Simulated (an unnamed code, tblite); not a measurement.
Series BMe2X: vertical IE (eV) at several levels, gas phase, relaxed structures; the unnamed code, xTB through tblite. Core potentials for I in the def2 sets, no spin–orbit coupling. Raw xTB energies of ions are shifted by several eV. A dash marks a value that wasn't run or was left out as unsound. The structures are stationary points that may keep the symmetry of their start. Remarks come from the PBE and PBE0 runs and from stability tests at other levels; not every state was tested. HOMO above LUMO (over both spins in singlets and doublets, within one spin in higher multiplets; at PBE or PBE0), or a gap under 0.15 eV within one spin, warns that the state may not be the lowest or that an electron is smeared out.

| species | state | geometry | GFN2-xTB | PBE-D4/def2-TZVP | r2SCAN-D4/def2-TZVP | PBE0-D4/def2-TZVP | remarks |
| --- | --- | --- | --- | --- | --- | --- | --- |
| BMe2Br (C2H6BBr) | singlet to doublet | PBE0-D4/def2-SVP | 14.24 | 9.83 | 9.99 | 10.12 | – |
| BMe2F (C2H6BF) | singlet to doublet | r2SCAN-D4/def2-SVP | 14.60 | 10.65 | 10.77 | 11.01 | – |
| BMe2H (C2H7B) | singlet to doublet | PBE-D4/def2-TZVP | 14.19 | 10.71 | 10.82 | 11.04 | gap within one spin near zero at PBE or PBE0 (+1 doublet) |
| BMe2Cl (C2H6BCl) | singlet to doublet | PBE-D4/def2-SVP | 14.02 | 10.18 | 10.33 | 10.53 | – |
| BMe2I (C2H6BI) | singlet to doublet | PBE0-D4/def2-SVP | 14.12 | 9.23 | 9.31 | 9.39 | – |
| BMe2(CN) (C3H6BN) | singlet to doublet | PBE-D4/def2-SVP | 14.38 | 10.90 | 11.02 | 11.27 | – |
| BMe2(OH) (C2H7BO) | singlet to doublet | PBE0-D4/def2-SVP | 14.15 | 10.29 | 10.40 | 10.63 | – |
| BMe2(CCH) (C4H7B) | singlet to doublet | PBE0-D4/def2-SVP | 13.77 | 9.61 | 9.65 | 9.86 | – |
| BMe2(NH2) (C2H8BN) | singlet to doublet | PBE0-D4/def2-SVP | 13.82 | 10.07 | 10.16 | 10.35 | gap within one spin near zero at PBE or PBE0 (+1 doublet) |
| BMe2(SiH3) (C2H9BSi) | singlet to doublet | PBE-D4/def2-SVP | 12.60 | 9.38 | 9.45 | 9.60 | – |
| BMe2(CH2SiH3) (C3H11BSi) | singlet to doublet | PBE0-D4/def2-SVP | 13.30 | 9.92 | – | 10.28 | gap within one spin near zero at PBE or PBE0 (+1 doublet) |
| BMe2(OEt) (C4H11BO) | singlet to doublet | r2SCAN-D4/def2-SVP | 13.54 | 9.57 | – | 10.00 | – |
| BMe2(PMe2) (C4H12BP) | singlet to doublet | r2SCAN-D4/def2-SVP | 11.88 | 7.85 | – | 7.90 | – |
| BMe2(iPr) (C5H13B) | singlet to doublet | PBE-D4/def2-SVP | 13.17 | 9.38 | – | 9.70 | – |

Over the 10 species that have every level, the mean is 13.99 at GFN2-xTB, 10.09 at PBE-D4/def2-TZVP, 10.19 at r2SCAN-D4/def2-TZVP, 10.38 at PBE0-D4/def2-TZVP.

Timing, on various AMD EPYC, Arm Neoverse and Intel Xeon processors, for example: PBE0-D4/def2-TZVP single point in the unnamed code (42 runs, 10 to 19 atoms), 1.1 to 26 s each on 2 to 4 threads; PBE-D4/def2-SVP relaxation in the unnamed code (4 runs, 10 to 19 atoms), 3.9 to 14 s each on 4 threads; r2SCAN-D4/def2-SVP relaxation in the unnamed code (3 runs, 10 to 18 atoms), 4.2 to 44 s each on 4 threads. Each time covers all that its run computed. The hosts were shared with other jobs. The unnamed code was a development build.
